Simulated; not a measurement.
Values are calculated unless marked as measured or tabulated.
All-electron atom: the mercury ion Hg37+ in [Kr] 4d7. Level of theory: scalar-relativistic Kohn-Sham, LDA (Slater exchange, Perdew-Zunger correlation), spin-polarised, spherical densities, point nucleus; open shells are filled with parallel spins first (spin-orbit coupling, left out, can overturn this in heavy ions) (a radial shooting solver on a logarithmic mesh with Libxc functionals).

Unscreened Slater integrals over Kohn-Sham orbitals (eV). They are taken over the spin-up orbitals.

| integral | value |
|---|---|
| F0(4d,4d) | 63.197 |
| F2(4d,4d) | 32.231 |
| F4(4d,4d) | 21.946 |
| F0(4d,4p) | 63.168 |
| F2(4d,4p) | 32.397 |
| G1(4d,4p) | 40.332 |
| G3(4d,4p) | 25.826 |
| F0(4d,4s) | 64.364 |
| G2(4d,4s) | 32.141 |
| F0(4p,4p) | 63.310 |
| F2(4p,4p) | 33.008 |
| F0(4p,4s) | 64.481 |
| G1(4p,4s) | 43.526 |
| F0(4s,4s) | 65.769 |

Derived for the open shells (J is the average intra-shell exchange parameter used in DFT+U). 4d: Racah B = F2/49 - 5 F4/441 = 0.4090 eV, C = 35 F4/441 = 1.742 eV, C/B = 4.26, F4/F2 = 0.681, J = (F2 + F4)/14 = 3.870 eV.

Timing: the calculation behind this needed 0.2 s (wall time) on one thread (processor not recorded).
